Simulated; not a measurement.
All-electron atom: the palladium ion Pd15+ in [Ar] 3d10 4s1 4p1 5p1 (not the ground configuration). Method: scalar-relativistic Kohn-Sham, XLYP, spin-polarised, spherical densities, finite nucleus; open shells are filled with parallel spins first (spin-orbit coupling, left out, can overturn this in heavy ions); Fermi nuclear charge, rms radius 4.5318 fm; computed with a radial shooting solver on a logarithmic mesh with Libxc functionals.

Unscreened Slater integrals over Kohn-Sham orbitals (cm^-1). They are taken over the spin-up orbitals.

| integral | value |
|---|---|
| F0(5p,5p) | 126900 |
| F2(5p,5p) | 67337 |
| F0(5p,4p) | 152800 |
| F2(5p,4p) | 55125 |
| G0(5p,4p) | 11973 |
| G2(5p,4p) | 16064 |
| F0(5p,4s) | 154010 |
| G1(5p,4s) | 15849 |
| F0(5p,3d) | 174420 |
| F2(5p,3d) | 29646 |
| G1(5p,3d) | 8531.8 |
| G3(5p,3d) | 8965.3 |
| F0(4p,4p) | 228850 |
| F2(4p,4p) | 120990 |
| F0(4p,4s) | 233170 |
| G1(4p,4s) | 159350 |
| F0(4p,3d) | 291210 |
| F2(4p,3d) | 79374 |
| G1(4p,3d) | 26572 |
| G3(4p,3d) | 26289 |
| F0(4s,4s) | 237880 |
| F0(4s,3d) | 299460 |
| G2(4s,3d) | 27873 |
| F0(3d,3d) | 569050 |
| F2(3d,3d) | 284080 |
| F4(3d,3d) | 181350 |

Derived for the open shells (J is the average intra-shell exchange parameter used in DFT+U). 4p: J = F2/5 = 24200 cm^-1. 5p: J = F2/5 = 13470 cm^-1.

Run time: the run behind this took 0.22 s of wall time on one thread (processor not recorded).
